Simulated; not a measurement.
`BN=CC` + `CCN[SiH2]Cl` → `BN(CC)[SiH2]Cl` + `CC=N`  (ligand exchange at a B–N bond)

Calculated with an electronic-structure code (gas phase, PBE0-D4/def2-TZVP geometries, no zero-point term in ΔE). CBS: MP2 limit from def2 TZ/QZ plus the TZ coupled-cluster correction, frozen cores. One conformer a species, not always the lowest.

```csv
species,CCSD/def2-TZVPP energy (Eh)
`BN=CC`,-159.09984
`CCN[SiH2]Cl`,-884.37161
`BN(CC)[SiH2]Cl`,-909.77984
`CC=N`,-133.69988
```

Work out ΔE.

ΔE = (-909.77984) + (-133.69988) − (-159.09984) − (-884.37161) = -0.00827 Eh = -5.2 kcal/mol. CCSD(T)/CBS gives -4.6 kcal/mol.

Largest T1 diagnostic among the species: 0.015.

In def2-TZVPP, CCSD(T) changes the Hartree–Fock value by −0.9 kcal/mol (the triples alone add −0.1 kcal/mol) and MP2 changes it by −0.9 kcal/mol. The D4 term adds −1.5 kcal/mol with B3LYP and −0.8 kcal/mol with PBE0; it sums over pairs of atoms, weighted by their polarisabilities, and B3LYP, whose exchange is more repulsive, gets the larger term. From PBE to PBE0 (25 % exact exchange), in def2-TZVPP and without D4, ΔE moves by −2.0 kcal/mol.

B3LYP here is the variant with VWN-RPA as its local correlation; programs differ in this.

Wall times of runs on species here: PBE0-D4/def2-TZVP vibrational analysis (3 runs), 29 s to 3 min each. They ran on 2 to 4 threads of Arm Neoverse V2 or Intel Xeon at 2.8 GHz (where recorded). Some shared hosts; development build.
